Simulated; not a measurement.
U3+, configuration [Rn] 5f1 6d2 (not the ground configuration). Method: Dirac Kohn-Sham, LDA (Slater exchange, Perdew-Wang correlation), spin-unpolarised, spherical densities, finite nucleus; open shells are shared between the two j in proportion to 2j + 1; Fermi nuclear charge, rms radius 5.8571 fm; computed with a radial shooting solver on a logarithmic mesh with Libxc functionals.

Unscreened Slater integrals over Kohn-Sham orbitals (hartree). Large and small components are both included.

integral,value
"F0(6d5/2,6d5/2)",0.37009
"F2(6d5/2,6d5/2)",0.20088
"F4(6d5/2,6d5/2)",0.13608
"F0(6d5/2,6d3/2)",0.37600
"F2(6d5/2,6d3/2)",0.20372
"G2(6d5/2,6d3/2)",0.20330
"G4(6d5/2,6d3/2)",0.13772
"F0(6d5/2,5f7/2)",0.44485
"F2(6d5/2,5f7/2)",0.16166
"F4(6d5/2,5f7/2)",0.089323
"G1(6d5/2,5f7/2)",0.092075
"G3(6d5/2,5f7/2)",0.071796
"G5(6d5/2,5f7/2)",0.054990
"F0(6d5/2,5f5/2)",0.44634
"F2(6d5/2,5f5/2)",0.15930
"F4(6d5/2,5f5/2)",0.087227
"G1(6d5/2,5f5/2)",0.087079
"G3(6d5/2,5f5/2)",0.068743
"G5(6d5/2,5f5/2)",0.052864
"F0(6d3/2,6d3/2)",0.38231
"F2(6d3/2,6d3/2)",0.20725
"F0(6d3/2,5f7/2)",0.45707
"F2(6d3/2,5f7/2)",0.17117
"G3(6d3/2,5f7/2)",0.079437
"G5(6d3/2,5f7/2)",0.060478
"F0(6d3/2,5f5/2)",0.45870
"F2(6d3/2,5f5/2)",0.16881
"G1(6d3/2,5f5/2)",0.098484
"G3(6d3/2,5f5/2)",0.076215
"F0(5f7/2,5f7/2)",0.68929
"F2(5f7/2,5f7/2)",0.34564
"F4(5f7/2,5f7/2)",0.22586
"F6(5f7/2,5f7/2)",0.16576
"F0(5f7/2,5f5/2)",0.69598
"F2(5f7/2,5f5/2)",0.34900
"F4(5f7/2,5f5/2)",0.22810
"G2(5f7/2,5f5/2)",0.34863
"G4(5f7/2,5f5/2)",0.22791
"G6(5f7/2,5f5/2)",0.16730
"F0(5f5/2,5f5/2)",0.70288
"F2(5f5/2,5f5/2)",0.35264
"F4(5f5/2,5f5/2)",0.23058

Cost: the run behind this took 0.26 s of wall time on one thread of Arm Neoverse N1. The host was shared with other jobs.
